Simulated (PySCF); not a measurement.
A GIAO shielding run with PySCF 2.14.0 with density-fitted response routines (density fitting, scalar relativity only through the core potential, gas phase) on `[Br][Zr+]1234([Br])([Br])<-[cH]5[cH]->1[cH]->2[cH-]->3[cH]->45`, C₅H₅Br₃Zr:

```
$ OMP_NUM_THREADS=1 python probes_run.py task.json out

{"job": {"kind": "nmr", "xc": "B3LYP", "basis": {"default": "pcSseg-1", "Zr": "def2-TZVP"}, "pop": false}, "charge": 0, "multiplicity": 1}
Zr     0.082717     0.001047    -1.326936
C     -1.249962    -0.090796     0.763159
C     -0.504369     1.112851     0.823780
C      0.866713     0.772259     0.903740
C      0.968508    -0.643126     0.908552
C     -0.339026    -1.175806     0.826375
H     -2.332576    -0.170090     0.663466
H     -0.913323     2.121028     0.784928
H      1.701818     1.471673     0.933177
H      1.894742    -1.215389     0.944884
H     -0.601344    -2.231986     0.790645
Br     2.438753     0.001911    -2.162783
Br    -1.016134     1.968328    -2.405057
Br    -1.015946    -1.965726    -2.404709
```

Hardware: 1 thread of an Arm Neoverse V2, shared host. The job also computes ring-centre shieldings.

Q: How large is the calculation?

A: 152 electrons, 273 basis functions and 1684 auxiliary functions.

Q: How long does it take, and how much memory does it need?

A: 90 s of wall time, with 14 SCF cycles and 5 response iterations; peak memory 1.6 GiB. Times on a shared host scatter by some tens of per cent.

Q: And these other runs on the same molecule and hardware: GIAO shielding at PBE0/pcSseg-1 (def2-TZVP on Zr)?

A: PBE0/pcSseg-1 (def2-TZVP on Zr): 273 functions, 120 s.
